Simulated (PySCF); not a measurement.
A PySCF script (with the pyscf-properties extension) for the NMR shieldings of SMILES C(=CBC)=CC, C$_{5}$H$_{9}$B, on a GFN2-xTB geometry:

```python
import basis_set_exchange as bse
import numpy as np
from pyscf import gto, dft
from pyscf.prop import nmr

atoms = """
C    -2.157173   -0.027345    0.451083
B    -1.893863    0.357136   -1.052306
C    -0.499685    0.196805   -1.691853
C     0.542555   -0.259081   -1.043547
C     1.539795   -0.701993   -0.346337
C     2.470559    0.166639    0.449842
H    -2.959243   -0.761652    0.525333
H    -1.288222   -0.428552    0.966967
H    -2.504719    0.841540    1.010437
H    -2.774217    0.782500   -1.702765
H    -0.350262    0.470457   -2.732729
H     1.747888   -1.764929   -0.321857
H     2.427552   -0.109441    1.503665
H     3.496564    0.031705    0.107353
H     2.198058    1.214200    0.349148
"""
names = dict.fromkeys(["C", "B", "H"], "pcSseg-1")
basis = {el: gto.basis.parse(bse.get_basis(n, elements=[el], fmt="nwchem")) for el, n in names.items()}
mol = gto.M(atom=atoms, basis=basis, charge=0, verbose=0)
mf = dft.RKS(mol, xc="PBE0")
mf.grids.level = 2
mf.grids.alignment = dft.numint.BLKSIZE   # the property module wants whole blocks of grid points
mf.conv_tol = 1e-9
mf.kernel()

calc = nmr.RKS(mf)   # GIAO
C = mf.mo_coeff
Co = C[:, mf.mo_occ > 0]
resp = mf.gen_response(singlet=True, hermi=2)
def vind(x):   # induced exchange potential for any number of trial vectors
    d = np.einsum("pi,xij,qj->xpq", C, 2 * x.reshape(-1, C.shape[1], Co.shape[1]), Co, optimize=True)
    return np.einsum("xpq,pi,qj->xij", resp(d - d.transpose(0, 2, 1)), C, Co, optimize=True).ravel()
mo1, _ = nmr.rhf.solve_mo1(calc, with_cphf=vind)
sigma = calc.kernel(mo1)
for i, s in enumerate(sigma):   # ppm
    w = np.linalg.eigvalsh((s + s.T) / 2)
    print("%2d %-2s iso %8.1f  s11 %8.1f  s22 %8.1f  s33 %8.1f" % (i, mol.atom_pure_symbol(i), w.mean(), *w))
```

Q: What are the results?

A: 
```
 0 C  iso    176.0  s11    149.1  s22    183.4  s33    195.6
 1 B  iso     25.9  s11    -44.3  s22     -4.9  s33    126.8
 2 C  iso     90.3  s11      6.8  s22     95.6  s33    168.6
 3 C  iso    -47.1  s11    -88.8  s22    -56.3  s33      3.9
 4 C  iso    101.2  s11     12.7  s22    128.0  s33    163.0
 5 C  iso    170.8  s11    163.0  s22    165.8  s33    183.5
 6 H  iso     31.0  s11     27.0  s22     28.7  s33     37.3
 7 H  iso     30.3  s11     26.1  s22     29.7  s33     35.0
 8 H  iso     31.0  s11     27.1  s22     29.0  s33     37.1
 9 H  iso     24.5  s11     19.8  s22     26.7  s33     27.1
10 H  iso     25.4  s11     23.3  s22     24.7  s33     28.0
11 H  iso     26.3  s11     23.8  s22     27.5  s33     27.7
12 H  iso     29.7  s11     25.4  s22     27.8  s33     36.0
13 H  iso     29.8  s11     25.4  s22     27.5  s33     36.5
14 H  iso     29.9  s11     26.4  s22     28.9  s33     34.5
```

These numbers come from an equivalent density-fitted implementation of the same equations, which agrees with the script to about 0.01 ppm for H and up to a few tenths of a ppm for heavy atoms, so last digits may differ.

Size and cost of the density-fitted run: 147 basis functions, 26 s wall time on 1 thread of an Arm Neoverse N1, shared host; peak memory 0.7 GiB.
